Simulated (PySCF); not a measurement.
Constitutional and geometric isomers with formula CH3BO2. All species are isolated molecules in the gas phase. One relaxed conformer stands for each flexible species; it need not be the lowest. Strings in code marks are SMILES.

These are PySCF 2.14.0 with TPSSh-D3(BJ)/def2-TZVP // B3LYP-D3(BJ)/def2-TZVP values and carry that method's errors. All candidates: neutral, multiplicity 1. Excitations are Tamm–Dancoff values on a coarser integration grid. The basis has no diffuse functions, so Rydberg states are missing or too high.

```yaml
T1 excitation (TDA): 4.70 eV
S1 excitation (TDA): 5.18 eV
HOMO–LUMO gap: 5.92 eV
```

Question: Identify which member has these values.
A. `COB=O`
B. `B=C(O)O`
C. `BC(=O)O`
D. `BOC=O` (B–O–C–O torsion 29°)

Answer: D, `BOC=O` (B–O–C–O torsion 29°). The others give `B=C(O)O`: 1.61 eV, 2.21 eV, 3.04 eV; `COB=O`: 6.94 eV, 7.23 eV, 7.83 eV; `BC(=O)O`: 3.84 eV, 4.84 eV, 5.01 eV
